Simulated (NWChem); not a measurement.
System: C4H3NO; SMILES N#CC1=CCO1

```xyz
9

N     -0.0865    -2.6558     0.0000
C     -0.0146    -1.4989     0.0000
C      0.0957    -0.0802     0.0000
C      1.0732     0.8468     0.0000
C     -0.0405     1.8524     0.0000
O     -0.9930     0.7538     0.0000
H      2.1586     0.8591     0.0000
H     -0.1600     2.4679     0.9054
H     -0.1600     2.4679    -0.9054
```
Atoms are numbered in this order, from 1.

Program: NWChem. The geometry was optimised at PBE0/def2-SVP. Level: PBE0/def2-SVP with SMD (1 M gas to 1 M solution), gas-phase geometry.

### Question
Predict the results for solvent water. Quantities: solvation free energy (kcal/mol); cavity-dispersion-structure term (kcal/mol); dipole in solution (D).

### Answer
```
Item                                         Value
-------------------------------------------  -----
solvation free energy (kcal/mol)              -3.3
cavity-dispersion-structure term (kcal/mol)    4.5
dipole in solution (D)                        6.06
```
